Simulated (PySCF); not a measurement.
## CH6GeSi

The system: CH6GeSi, a germylene (divalent Ge1, bonded to 1 C + 1 Si); neutral, singlet. The structure, one conformer, was relaxed in the gas phase by PBE0-D3(BJ)/def2-SVP. No frequency run checks that it is a minimum.

The lowest triplet lies only 1.05 eV up at this geometry (Tamm-Dancoff CAM-B3LYP/def2-SVPD) and falls further when it relaxes, so it may lie near or below this singlet. Shieldings at and next to the centre that carries it rest on this small gap and are unreliable.

SMILES: [CH3][Ge][SiH3]

```xyz
9

Ge   -0.310    0.615   -1.446
Si    1.528    0.463    0.190
C    -1.562   -0.421   -0.282
H     2.660    1.419   -0.033
H     1.077    0.598    1.617
H     2.083   -0.928    0.037
H    -1.096   -1.292    0.208
H    -2.461   -0.740   -0.829
H    -1.875    0.262    0.530
```
(Å; atoms numbered from 1)

Shieldings: GIAO PBE0/pcSseg-2. Shifts are against computed references at the same level: C TMS (σ 184.1 ppm), H TMS (σ 31.24 ppm), Si TMS (σ 341.3 ppm). Core levels by delta-SCF with SCAN, pcX-2 on the ionised atom and pcseg-1 elsewhere, spin-free X2C (2p3/2 is the spin-free 2p value less a third of a first-order spin-orbit splitting); from the vacuum level, for chosen atoms.

Question: Give the shieldings and core levels atom by atom.

Answer: 
| atoms | bonded to | σ (ppm) | δ (ppm) | core level (eV) |
| --- | --- | --- | --- | --- |
| Ge1 | 1 C + 1 Si | -1016.4 | - | - |
| Si2 | 1 Ge + 3 H | 428.2 | -86.9 | 2p3/2 106.01 |
| C3 | 1 Ge + 3 H | 132.6 | 51.6 | 1s 290.03 |
| H4 H5 H6 | 1 Si | 27.33 | 3.91 | - |
| H7 H8 H9 | 1 C | 28.08 | 3.17 | - |

Values are those of this one static structure, with the three H of a rotating XH3 group averaged; atoms that internal rotation interchanges would show their mean in an NMR spectrum. The mean hides a wide spread in H7 H8 H9 (σ from 26.2 to 29.9 ppm).

Question: By CAM-B3LYP/def2-SVPD (TDDFT singlets, Tamm-Dancoff triplets, ionisation by delta-SCF), where does absorption start, and what does vertical ionisation take?

Answer: The lowest singlet lies at 1.92 eV (f 0.004), the strongest of the first 6 at 6.11 eV (f 0.227), the lowest triplet at 1.05 eV; vertical ionisation takes 8.25 eV.

Shieldings and excitations lack spin-orbit coupling, which matters at and next to atoms heavier than Zn.

Timing: 3 timed runs behind this (inputs of 9 atoms) needed 9.2 to 24 s of wall time each, on one thread of Arm Neoverse V1. Of these: PBE0/pcSseg-2 NMR shielding, 23 s; TDDFT CAM-B3LYP/def2-SVPD, 24 s. The times give a sense of scale, and aren't a controlled comparison. The hosts were shared with other jobs.
